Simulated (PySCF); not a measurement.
Job file and geometry (Å, from PBE0-D3(BJ)/def2-SVP) of an NMR shielding run on WCl2O2(dme) (SMILES C[O]1CC[O](C)->[W]<-1(=[O])(=[O])([Cl])[Cl]), PySCF 2.14.0, density-fitted response routines, GIAO wB97X-D/pcSseg-1 W:def2-TZVP NMR shielding, core potentials past Kr, else non-relativistic, gas phase; density fitting, a coarse starting grid and PySCF grid level 2 are the driver's defaults:

```
$ OMP_NUM_THREADS=2 python probes_run.py task.json out

{"job": {"kind": "nmr", "xc": "wB97X-D", "basis": {"default": "pcSseg-1", "W": "def2-TZVP"}, "pop": false}, "charge": 0, "multiplicity": 1}
W     -1.362441    -1.358689     0.006373
Cl    -0.588634    -1.321079     2.230180
Cl    -1.328440    -0.586654    -2.218967
O     -3.017411    -1.158633     0.328747
O     -1.165229    -3.013941    -0.316458
O      0.950200    -0.899888    -0.276690
C      1.697625    -1.509119    -1.317145
C      1.396019     0.367251     0.183249
C      0.355995     1.405805    -0.175066
O     -0.910569     0.957580     0.282980
C     -1.524606     1.705767     1.319748
H      2.752092    -1.597267    -1.012871
H      1.608621    -0.937635    -2.254207
H      1.274917    -2.510281    -1.464093
H      1.516884     0.292147     1.274832
H      2.367220     0.616350    -0.270786
H      0.603557     2.377040     0.279891
H      0.282513     1.527274    -1.266753
H     -1.622836     2.757623     1.009582
H     -0.950730     1.627637     2.256455
H     -2.521496     1.274722     1.471408
```

Question: Write the output of this run.

Answer: 
```
coarse grid: 87728 points
cycle   1  E = -1446.1381924120  dE = -1.907e+01  |g| = 1.913e+00  |ddm| = 8.659e+00
cycle   2  E = -1441.7392173177  dE =  4.399e+00  |g| = 5.240e+00  |ddm| = 3.539e+00
cycle   3  E = -1446.8015641072  dE = -5.062e+00  |g| = 5.794e-01  |ddm| = 2.626e+00
cycle   4  E = -1446.8442749283  dE = -4.271e-02  |g| = 3.130e-01  |ddm| = 5.704e-01
cycle   5  E = -1446.8601495366  dE = -1.587e-02  |g| = 5.015e-02  |ddm| = 1.659e-01
cycle   6  E = -1446.8606105175  dE = -4.610e-04  |g| = 1.231e-02  |ddm| = 4.113e-02
cycle   7  E = -1446.8606482308  dE = -3.771e-05  |g| = 2.272e-03  |ddm| = 1.159e-02
cycle   8  E = -1446.8606511059  dE = -2.875e-06  |g| = 1.590e-03  |ddm| = 4.329e-03
final grid: 182472 points
cycle   9  E = -1446.8505831536  dE = -4.310e-05  |g| = 4.386e-03  |ddm| = 4.329e-02
cycle  10  E = -1446.8505754451  dE =  7.708e-06  |g| = 7.931e-03  |ddm| = 8.473e-03
cycle  11  E = -1446.8505864609  dE = -1.102e-05  |g| = 1.187e-03  |ddm| = 4.215e-03
cycle  12  E = -1446.8505866965  dE = -2.356e-07  |g| = 3.487e-04  |ddm| = 9.682e-04
cycle  13  E = -1446.8505867111  dE = -1.461e-08  |g| = 2.961e-04  |ddm| = 3.674e-04
cycle  14  E = -1446.8505867276  dE = -1.644e-08  |g| = 6.946e-05  |ddm| = 2.444e-04
cycle  15  E = -1446.8505867288  dE = -1.251e-09  |g| = 2.186e-05  |ddm| = 6.431e-05
cycle  16  E = -1446.8505867291  dE = -2.824e-10  |g| = 8.124e-06  |ddm| = 4.523e-05
converged SCF energy = -1446.8505867291

GIAO shielding tensors (ppm)
atom      isotropic    diamagn.    paramagn.     s11        s22        s33       span
  0 W          nan         nan         nan        nan        nan        nan        nan
  1 Cl     821.015    1152.504    -331.489    638.915    905.837    918.294    279.379
  2 Cl     821.408    1152.515    -331.108    639.398    906.208    918.617    279.219
  3 O     -584.901     395.306    -980.207  -1240.009   -467.085    -47.610   1192.399
  4 O     -585.016     395.312    -980.328  -1239.758   -468.164    -47.125   1192.633
  5 O      325.775     404.374     -78.599    286.474    331.376    359.474     73.001
  6 C      120.624     244.707    -124.083     84.014    100.267    177.593     93.579
  7 C      114.397     248.765    -134.368     81.978     99.476    161.737     79.759
  8 C      114.539     248.752    -134.213     82.230     99.559    161.828     79.598
  9 O      325.905     404.365     -78.460    286.522    331.577    359.615     73.093
 10 C      120.683     244.647    -123.964     84.160    100.248    177.642     93.482
 11 H       28.037      28.666      -0.629     23.808     25.630     34.673     10.865
 12 H       27.546      30.423      -2.877     22.960     26.805     32.874      9.914
 13 H       27.070      29.493      -2.424     23.778     24.232     33.200      9.423
 14 H       26.846      32.287      -5.441     24.639     25.643     30.257      5.618
 15 H       28.711      31.860      -3.149     24.619     28.255     33.259      8.639
 16 H       28.710      31.842      -3.132     24.616     28.252     33.263      8.646
 17 H       26.854      32.278      -5.424     24.657     25.631     30.274      5.617
 18 H       28.028      28.624      -0.596     23.792     25.615     34.675     10.884
 19 H       27.566      30.387      -2.820     22.994     26.784     32.921      9.927
 20 H       27.056      29.477      -2.421     23.764     24.233     33.170      9.406
```

Question: Turn these shieldings into chemical shifts. Scale: HCl for 35Cl (939.37 ppm); H2O for 17O (333.19 ppm); 13C (184.54 ppm) and 1H (31.38 ppm) against TMS (reference shieldings calculated alike).

Answer: Averaging equivalent atoms: Cl 1/2: 118; O 3/4: 918.1; O 5/9: 7.4; C 7/8: 70.1; C 6/10: 63.9; H 11/12/13/18/19/20: 3.83; H 14/15/16/17: 3.60 ppm. No reference was computed at this level for W. Unscaled 17O shifts of doubly bonded oxygen tend to come out too high, by tens of ppm or more. Experimental scales use liquid or dissolved standards, which lie at an offset from isolated H2O (liquid H2O: subtract about 36 ppm).

W is described by an effective core potential, so it has no shielding of its own here; spin–orbit effects on the atoms bonded to it, which can be large, are absent, and the values of these neighbours are rough. The averaged H atoms aren't alike in the static structure (σ from 27 to 29 ppm); the average presumes fast exchange among these sites.

Size and cost of the density-fitted run: 274 basis functions; peak memory 2.4 GiB.

Time and hardware: the wB97X-D/pcSseg-1 W:def2-TZVP NMR shielding run behind this (21 atoms in its input) took 46 s (wall time) on 2 threads of AMD EPYC 9R45. The host was shared with other jobs, which can slow a run.
